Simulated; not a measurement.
Computed with an electronic-structure code on PBE0-D4/def2-TZVP structures; ΔE is electronic, products minus reactants. CCSD(T)/CBS is the MP2 limit (def2-TZVPP, def2-QZVPP) plus CCSD(T) − MP2 in def2-TZVPP, frozen cores. This one scheme is used for every species. Scalar relativity is left out up to krypton.

Consider the substitution at a C–Zn bond: `C#[C][ZnH]` + `BS` → `BSC#C` + `[ZnH2]`.

`C#[C][ZnH]`:

Cartesian coordinates in Å:
```
C 1.073 -0.879 -0.739
C 0.245 -0.201 -0.173
Zn -1.039 0.851 0.714
H 1.802 -1.476 -1.238
H -2.081 1.704 1.436
```

`BS`:

Z-matrix (Å, degrees):
```
B
S 1 1.765
H 1 1.192 2 115.8
H 1 1.190 2 121.4 3 -180.0
H 2 1.344 1 99.2 3 180.0
```

`BSC#C`:

```xyz
7

B     0.271    0.608    0.329
S     0.778   -0.934    1.510
C    -0.066   -1.113    0.123
C    -0.568   -0.525   -0.848
H     1.242    1.034   -0.214
H    -0.572    1.261    0.861
H    -1.084   -0.330   -1.761
```

`[ZnH2]`:

```xyz
3

Zn    0.000    0.000    0.000
H    -0.447    1.451    0.283
H     0.447   -1.451   -0.283
```

```
     species  CCSD/def2-SVP energy (Eh)
`C#[C][ZnH]`                -1854.87380
        `BS`                 -424.08625
     `BSC#C`                 -499.90849
    `[ZnH2]`                -1778.99127
```

Task: Work out ΔE.

Result: ΔE = (-499.90849) + (-1778.99127) − (-1854.87380) − (-424.08625) = 0.06029 Eh = +158.3 kJ/mol. CCSD(T)/CBS gives +135.3 kJ/mol.

Largest T1 diagnostic among the species: 0.016.

At CCSD(T), def2-SVP lies +11.7 kJ/mol from the extrapolated value and def2-TZVPP +4.2 kJ/mol. In def2-TZVPP, CCSD(T) changes the Hartree–Fock value by −59.9 kJ/mol (the triples alone add −12.4 kJ/mol) and MP2 by −77.7 kJ/mol.

Wall-clock times of runs on species here (3 to 7 atoms): CCSD(T)/def2-SVP single point (2 runs), 0.3 to 1.6 s each; PBE0-D4/def2-TZVPP single point (4 runs), 0.55 to 2.7 s each; PBE0-D4/def2-TZVP relaxation (4 runs), 3.4 to 32 s each; CCSD(T)/def2-QZVPP single point, 12 s; CCSD(T)/def2-TZVPP single point (2 runs), 1.5 to 25 s each; MP2/def2-QZVPP single point, 16 s. They ran on 2 threads of various AMD EPYC and Intel Xeon processors (where recorded). Some hosts were shared with other jobs. The program was a development build.
